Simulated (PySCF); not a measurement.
MSb for M along the halogens

CCSD(T) with double-zeta basis sets in PySCF, for the lowest determinant that a PBE0 search found; no spin–orbit coupling. De refers to high-spin ground-configuration atoms.

| M | basis | reference, frozen orbitals | state (unpaired electrons) | Re (Å) | ωe (cm⁻¹) | De (eV) |
| --- | --- | --- | --- | --- | --- | --- |
| F | def2-SVP | UHF, 5 | triplet (π ↑↑) | 1.956 | 617 | 3.29 |
| Cl | x2c-SVPall | UHF, 23 | triplet (π ↑↑) | 2.395 | 359 | 2.40 |
| Br | cc-pVDZ-PP | UHF, 8 | triplet (π ↑↑) | 2.540 | 248 | 2.11 |
| I | def2-SVP | UHF, 8 | triplet (π ↑↑) | 2.748 | 198 | 1.75 |
| At | def2-SVP | UHF, 8 | triplet (π ↑↑) | 2.848 | 169 | 1.59 |

The shortest bond is that of SbF (1.956 Å), the longest that of SbAt (2.848 Å).

The rows differ in basis set, which adds steps of its own.

Down a group the atoms grow and get heavier, so bonds lengthen and wavenumbers fall; this series shows no clear exception.

Correlated steps freeze the inner cores (5 to 23 orbitals); shallow outer-core shells are correlated. Correlated levels converge slowly with the basis: in double zeta they bind strong bonds too weakly, by up to about 1 eV, and carry superposition errors of some tenths. Spin–orbit coupling is left out, which matters for elements this heavy, above all for dissociation energies. States were picked by a PBE0 search and need not be the measured ground states.
